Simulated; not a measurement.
`[NH2][InH][NH2]` + `C#CBBC` → `CB[BH][InH][NH2]` + `C#CN`  (formal exchange of groups at the In–N bond)

Gas-phase electronic energies from the program, PBE0-D4/def2-TZVP geometries. CCSD(T)/CBS adds triple-zeta CCSD(T) − MP2 to the extrapolated MP2 energy (def2 sets, frozen cores). This one scheme is used for every species. Functionals use def2-TZVPP. def2 core potentials past Kr. For In outer-core shells are correlated without core-valence functions, which leaves a few kJ/mol of doubt a bond. One conformer a species, not always the lowest.

`[NH2][InH][NH2]`:

```xyz
8

N    -0.277   -0.276    1.671
In   -0.282    0.707   -0.091
N     0.535   -0.372   -1.588
H     0.346   -1.060    1.797
H    -0.345    0.243    2.533
H    -0.910    2.278   -0.294
H     0.307   -0.150   -2.545
H     0.625   -1.371   -1.484
```

`C#CBBC`:

```xyz
11

C    -1.033    1.578    2.326
C    -0.487    0.656    1.764
B     0.192   -0.462    1.021
B     0.808   -0.250   -0.502
C     0.055   -0.537   -1.839
H    -1.514    2.383    2.832
H     0.287   -1.524    1.576
H     1.959    0.102   -0.588
H     0.477   -1.481   -2.216
H     0.283    0.203   -2.611
H    -1.025   -0.669   -1.764
```

`CB[BH][InH][NH2]`:

```xyz
13

C    -0.667    2.082    0.212
B     0.733    1.375    0.252
B     1.347    0.234   -0.687
In    0.754   -1.791    0.147
N    -1.119   -2.415   -0.275
H    -1.326    1.782   -0.603
H    -0.490    3.162    0.128
H    -1.199    1.954    1.160
H     1.447    1.630    1.200
H     2.070    0.212   -1.638
H     1.599   -2.910    1.148
H    -1.724   -1.957   -0.936
H    -1.426   -3.359   -0.107
```

`C#CN`:

```xyz
6

C    -1.110   -0.489    0.786
C    -0.145   -0.103    0.183
N     0.972    0.307   -0.441
H    -1.966   -0.829    1.316
H     1.196   -0.194   -1.288
H     1.053    1.306   -0.557
```

```csv
level,ΔE (kJ/mol)
PBE-D4,81.7
r2SCAN-D4,94.7
B97M-V,99.3
BHLYP-D4,101.9
ωB97M-V,100.5
PBE-QIDH,98.5
PBE0,86.7
r2SCAN0,94.5
```

Question: What does CCSD(T)/CBS give? (Best estimate.)

Answer: The calculation gave: +110.7 kJ/mol. The listed levels differ from it by -29.0, -16.0, -11.4, -8.8, -10.2, -12.2, -24.0, -16.2 kJ/mol.

Largest T1 diagnostic among the species: 0.016.

In def2-TZVPP, CCSD(T) changes the Hartree–Fock value by −10.5 kJ/mol (the triples alone add −0.2 kJ/mol) and MP2 changes it by −5.9 kJ/mol. From PBE to PBE0 (25 % exact exchange), in def2-TZVPP and without D4, ΔE moves by +3.7 kJ/mol.

CCSD(T)/CBS has its own doubt, a few kJ/mol and more with outer-core shells, so smaller differences from it don't rank the levels.

Wall times of runs on species here (6 to 13 atoms): PBE-D4/def2-TZVPP single point (4 runs), 0.6 to 8 s each; BHLYP-D4/def2-TZVPP single point (4 runs), 0.65 to 8 s each; r2SCAN-D4/def2-TZVPP single point (4 runs), 0.95 to 10 s each; wB97M-V/def2-TZVPP single point (4 runs), 1.9 to 32 s each; PBE0-D4/def2-TZVP relaxation (4 runs), 4.1 s to 2 min each; CCSD(T)/def2-TZVPP single point (4 runs), 3.3 s to 9.9 min each. They ran on 2 to 4 threads of AMD EPYC 9R45 or Intel Xeon at 2.5 GHz (where recorded). Some hosts were shared, so the times are rough. The program was a development build.
